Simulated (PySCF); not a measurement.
## Simulated characterisation data

How the numbers were obtained: σ from GIAO-PBE0/pcSseg-1, coordinates at the GFN2-xTB level, in PySCF 2.14 (fast rotation and ring inversion assumed for equivalent nuclei, no relativistic terms, no solvent model, a single conformation).

Referencing at the same level of theory: TMS for 1H and 13C. Where no couplings were computed, multiplicities follow the n + 1 count of equivalent neighbours, and m marks all less simple cases (inequivalent or close neighbours, rings, F or P nearby). Shifts are as computed. Against solution values, carbons near 30 ppm lie about +3 ppm off and those near 130 ppm about +5 ppm. Of 1211 compounds with measured shifts, 218 miss one by over three times the rms of a fit or turn the order of signals round; such compounds aren't used in these exercises. OH and NH positions are gas-phase values without hydrogen bonding to other molecules.

**1.** `C/C=C\[Si@@H](C)NC`, C₅H₁₃NSi. 1H NMR (600 MHz, computed): δ 7.06 (m, 1H), 5.69 (m, 1H), 5.13 (m, 1H), 2.77 (s, 3H), 2.21 (d, 3H), 0.17 (d, 3H), -0.26 (br s, 1H). 13C{1H} NMR (computed): δ 159.6, 129.6, 31.4, 23.2, -1.6.

**2.** `InChI=1S/C5H9NOSi/c6-5(4-7)2-1-3-8/h6-7H,2,4H2,8H3/b6-5-`. 1H NMR (600 MHz, computed): δ 11.42 (br s, 1H), 4.53 (s, 2H), 4.22 (s, 3H), 3.35 (s, 2H), 0.22 (br s, 1H). 13C{1H} NMR (computed): δ 180.4 (C), 115.2 (C), 82.3 (C), 67.7 (CH2), 31.8 (CH2).

**3.** `C[C@@H]1CCC[C@H](C)C1`, C₈H₁₆. 1H NMR (600 MHz, computed): δ 1.82 (m, 1H), 1.66 (m, 2H), 1.63 (m, 1H), 1.30 (m, 1H), 1.21 (m, 2H), 0.96 (d, 6H), 0.71 (m, 2H), 0.44 (m, 1H). 13C{1H} NMR (computed): δ 47.4, 38.6, 36.8, 30.6, 25.5.

Cost: 3 timed runs behind this (PBE0/pcSseg-1 NMR shielding; inputs of 17 to 24 atoms) took 30 to 76 s of wall time each, on one thread of Arm Neoverse N1 or Arm Neoverse V1 (where recorded). Some hosts were shared with other jobs, which can slow a run.
